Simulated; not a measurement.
Values are calculated unless marked as measured or tabulated.
Q: These are the eigenvalues of the occupied orbitals of an atom or ion with whole-number occupations (Ry). Code: a radial shooting solver on a logarithmic mesh with Libxc functionals. Model: scalar-relativistic Kohn-Sham, LDA (Slater exchange, Perdew-Wang correlation), spin-unpolarised, spherical densities, point nucleus.

1s: -9723.097
2s: -1856.596
2p: -1510.300
3s: -477.3176
3p: -382.4996
3d: -307.3574
4s: -125.9790
4p: -95.10633
4d: -66.53765
4f: -37.07584
5s: -29.39786
5p: -19.58013
5d: -9.95997
6s: -5.06970
6p: -2.80122
5f: -1.31274

Which element is it, and in what charge state? The configuration may be excited.

A: Z = 97, berkelium, charge +2: Bk2+ in [Rn] 5f9. The list shows which subshells hold electrons but not how many an open one holds; the 1s level, -4861.5 hartree, gives Z - s = 98.6 by -(Z - s)^2/2, which with screening and relativity narrows Z to a few neighbours, and the depths of the outer levels then fix element, charge and occupations together.

The run behind this took 0.28 s of wall time on one thread (processor not recorded).
